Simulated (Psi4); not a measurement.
C2H9AlClN, singlet, geometry from GFN2-xTB (such geometries of metal compounds can be far from the true shape), atoms displaced at random by about 0.03 Å a coordinate; Psi4 with R2SCAN/STO-3G, gradient.

Here is a job for Psi4.
```
memory 2 GB

molecule mol {
0 1
  Al   -0.483577   -0.841363   -0.541698
  H     0.514181   -1.866759   -0.376350
  H    -1.960180   -1.041667   -0.165007
  Cl   -0.170330    0.578487   -2.037825
  C     1.378353    0.706606    1.157391
  N     0.017278    0.236335    1.181997
  C    -0.272518   -0.635053    2.323248
  H     1.711540    1.143061    2.131599
  H     2.009266   -0.140553    0.969901
  H     1.493382    1.474658    0.391244
  H    -0.644032    1.049812    1.326554
  H    -0.058729   -0.203885    3.343045
  H     0.397316   -1.517430    2.187178
  H    -1.264041   -0.986047    2.312940
symmetry c1
no_reorient
no_com
}

set basis sto-3g
set reference rks

gradient('r2scan')
print_variables()
```

The log (banner, timings and long lists left out):

```
gradient() will perform analytic gradient computation.

   => Loading Basis Set <=

    Name: STO-3G
    Role: ORBITAL
    Keyword: BASIS

         ---------------------------------------------------------
                                   SCF
               by Justin Turney, Rob Parrish, Andy Simmonett
                          and Daniel G. A. Smith
                              RKS Reference
         ---------------------------------------------------------

  ==> Geometry <==

    Molecular point group: c1
    Full point group: C1

    Geometry (in Angstrom), charge = 0, multiplicity = 1:

       Center              X                  Y                   Z               Mass
    ------------   -----------------  -----------------  -----------------  -----------------
         AL          -0.483577000000    -0.841363000000    -0.541698000000    26.981538530000
         H            0.514181000000    -1.866759000000    -0.376350000000     1.007825032230
         H           -1.960180000000    -1.041667000000    -0.165007000000     1.007825032230
         CL          -0.170330000000     0.578487000000    -2.037825000000    34.968852682000
         C            1.378353000000     0.706606000000     1.157391000000    12.000000000000
         N            0.017278000000     0.236335000000     1.181997000000    14.003074004430
         C           -0.272518000000    -0.635053000000     2.323248000000    12.000000000000
         H            1.711540000000     1.143061000000     2.131599000000     1.007825032230
         H            2.009266000000    -0.140553000000     0.969901000000     1.007825032230
         H            1.493382000000     1.474658000000     0.391244000000     1.007825032230
         H           -0.644032000000     1.049812000000     1.326554000000     1.007825032230
         H           -0.058729000000    -0.203885000000     3.343045000000     1.007825032230
         H            0.397316000000    -1.517430000000     2.187178000000     1.007825032230
         H           -1.264041000000    -0.986047000000     2.312940000000     1.007825032230

  Running in c1 symmetry.

  Rotational constants: A =      0.18151  B =      0.05494  C =      0.04571 [cm^-1]
  Rotational constants: A =   5441.60402  B =   1647.01793  C =   1370.31133 [MHz]
  Nuclear repulsion =  292.666025631256048

  Charge       = 0
  Multiplicity = 1
  Electrons    = 58
  Nalpha       = 29
  Nbeta        = 29

  ==> Algorithm <==

  SCF Algorithm Type is DF.
  DIIS enabled.
  MOM disabled.
  Fractional occupation disabled.
  Guess Type is SAD.
  Energy threshold   = 1.00e-08
  Density threshold  = 1.00e-08
  Integral threshold = 1.00e-12

  ==> Primary Basis <==

  Basis Set: STO-3G
    Blend: STO-3G
    Number of shells: 28
    Number of basis functions: 42
    Number of Cartesian functions: 42
    Spherical Harmonics?: true
    Max angular momentum: 1

  ==> DFT Potential <==

   => LibXC <=

    Version 7.1.2
    S. Lehtola, C. Steigemann, M. J. T. Oliveira, and M. A. L. Marques,  SoftwareX 7, 1–5 (2018) (10.1016/j.softx.2017.11.002)

   => Composite Functional: R2SCAN <=

    r2SCAN Meta-GGA XC Functional  (0.1021/acs.jpclett.0c02405)
    J. W. Furness, A. D. Kaplan, J. Ning, J. P. Perdew, J. Sun  J. Phys. Chem. Lett.  11, 8208–8215, 2020

    Deriv               =              1
    GGA                 =           TRUE
    Meta                =           TRUE

    Exchange Hybrid     =          FALSE
    MP2 Hybrid          =          FALSE

   => Exchange Functionals <=

    1.0000   XC_MGGA_X_R2SCAN

   => Correlation Functionals <=

    1.0000   XC_MGGA_C_R2SCAN

   => LibXC Density Thresholds  <==

    XC_MGGA_C_R2SCAN:  1.00E-15
    XC_MGGA_X_R2SCAN:  1.00E-11

   => Molecular Quadrature <=

    Radial Scheme          =       TREUTLER
    Pruning Scheme         =           NONE
    Nuclear Scheme         =       TREUTLER

    Blocking Scheme        =         OCTREE
    BS radius alpha        =              1
[...]
  @DF-RKS Final Energy:  -829.40409555606800
    Total Energy =                       -829.4040955560680004
[...]
         H           -0.644032000000     1.049812000000     1.326554000000     1.007825032230
         H           -0.058729000000    -0.203885000000     3.343045000000     1.007825032230
         H            0.397316000000    -1.517430000000     2.187178000000     1.007825032230
         H           -1.264041000000    -0.986047000000     2.312940000000     1.007825032230

  Nuclear repulsion =  292.666025631256048

  ==> Basis Set <==

  Basis Set: STO-3G
    Blend: STO-3G
    Number of shells: 28
    Number of basis functions: 42
    Number of Cartesian functions: 42
    Spherical Harmonics?: true
    Max angular momentum: 1

  ==> DFJKGrad: Density-Fitted SCF Gradients <==

    Gradient:                    1
    J tasked:                  Yes
    K tasked:                   No
    wK tasked:                  No
    Integrals threads:           1
    Schwarz Cutoff:          1E-12
    Fitting Condition:       1E-10

   => Auxiliary Basis Set <=

  Basis Set: (STO-3G AUX)
    Blend: DEF2-UNIVERSAL-JKFIT
    Number of shells: 205
    Number of basis functions: 645
    Number of Cartesian functions: 761
    Spherical Harmonics?: true
    Max angular momentum: 4

  ==> DFT Potential <==

   => LibXC <=

    Version 7.1.2
    S. Lehtola, C. Steigemann, M. J. T. Oliveira, and M. A. L. Marques,  SoftwareX 7, 1–5 (2018) (10.1016/j.softx.2017.11.002)

   => Composite Functional: R2SCAN <=

    r2SCAN Meta-GGA XC Functional  (0.1021/acs.jpclett.0c02405)
    J. W. Furness, A. D. Kaplan, J. Ning, J. P. Perdew, J. Sun  J. Phys. Chem. Lett.  11, 8208–8215, 2020

    Deriv               =              1
    GGA                 =           TRUE
    Meta                =           TRUE

    Exchange Hybrid     =          FALSE
    MP2 Hybrid          =          FALSE

   => Exchange Functionals <=

    1.0000   XC_MGGA_X_R2SCAN

   => Correlation Functionals <=

    1.0000   XC_MGGA_C_R2SCAN

   => LibXC Density Thresholds  <==

    XC_MGGA_C_R2SCAN:  1.00E-15
    XC_MGGA_X_R2SCAN:  1.00E-11

   => Molecular Quadrature <=

    Radial Scheme          =       TREUTLER
    Pruning Scheme         =           NONE
    Nuclear Scheme         =       TREUTLER

    Blocking Scheme        =         OCTREE
    BS radius alpha        =              1
    Pruning alpha          =              1
    Radial Points          =             75
    Spherical Points       =            302
    Total Points           =         293907
    Total Blocks           =           2243
    Max Points             =            256
    Max Functions          =             39
    Weights Tolerance      =       1.00E-15

  -Total Gradient:
     Atom            X                  Y                   Z
    ------   -----------------  -----------------  -----------------
       1        0.035066319621    -0.022537801169    -0.030590378750
       2       -0.019794297446     0.021091348258     0.001303929225
       3       -0.013741666811     0.000222026275     0.007314325787
       4       -0.003498482169    -0.009212365050     0.008472828367
       5       -0.043378961536    -0.035265789558    -0.028490388383
       6        0.070762742208    -0.004430494405     0.034825682624
       7       -0.058971226466     0.030971459502    -0.044489670440
       8        0.006098957829     0.002186040886     0.006346432075
       9       -0.016977571255     0.017434277470     0.010074720716
      10       -0.001332017198    -0.001849000176     0.010342864036
      11       -0.006274244674    -0.004074815294     0.009866738317
      12        0.000739393254    -0.001307874501     0.018718780850
      13        0.007235942774    -0.004799238292    -0.006961677646
      14        0.044008405013     0.009782557548     0.006286214962

  Variable Map:
  ----------------------------------------------------------------------------
[...]
  Array Variable Map:
  ----------------------------------------------------------------------------
[...]
[...]
```
